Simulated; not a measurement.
Reaction (ligand exchange at a Zn–F bond): `CC(C)[O][Zn][F]` + HCl → `CC(C)[O][Zn][Cl]` + H–F

Gas-phase electronic energies from the program, PBE0-D4/def2-TZVP geometries. CCSD(T)/CBS is the MP2 limit (def2-TZVPP, def2-QZVPP) plus CCSD(T) − MP2 in def2-TZVPP, frozen cores. This one scheme is used for every species. DFT in def2-TZVPP. B3LYP here is the variant with VWN-RPA as its local correlation; programs differ in this. Scalar relativity is left out up to krypton. One conformer a species, not always the lowest.

(1) Is it downhill or uphill in electronic energy at CCSD(T)/CBS, and by how much? (An estimate is asked.)

(2) What do these levels give: B3LYP-D4, ωB97M-V, B2PLYP, PBE, r2SCAN, B3LYP, HF/def2-TZVPP, HF/def2-QZVPP, SCS-MP2/def2-QZVPP, HF/CBS(def2), MP2/CBS(def2), CCSD/CBS(def2)? (Best estimate.)

Largest T1 diagnostic among the species: 0.016.

Answers

(1) The calculation gave: Downhill: ΔE = -0.70 eV.

(2) Computed: B3LYP-D4 -0.63, ωB97M-V -0.66, B2PLYP -0.62, PBE -0.59, r2SCAN -0.63, B3LYP -0.59, HF/def2-TZVPP -0.75, HF/def2-QZVPP -0.72, SCS-MP2/def2-QZVPP -0.65, HF/CBS(def2) -0.71, MP2/CBS(def2) -0.73, CCSD/CBS(def2) -0.70 eV.

The D4 term adds −0.04 eV with B3LYP and −0.02 eV with PBE0; it sums over pairs of atoms, weighted by their polarisabilities, and B3LYP, whose exchange is more repulsive, gets the larger term. From PBE to PBE0 (25 % exact exchange), in def2-TZVPP and without D4, ΔE moves by −0.10 eV.

Wall-clock times of runs on species here (2 to 13 atoms): CCSD(T)/def2-TZVPP single point (2 runs), 0.25 s each on 2 threads; PBE0-D4/def2-TZVP relaxation (4 runs), 0.65 to 73 s each on 2 threads, plus one NVIDIA H100 GPU for 2 of the runs. The processor was AMD EPYC 7R13 (where recorded). Some hosts and some GPUs were shared with other jobs. The program was a development build.
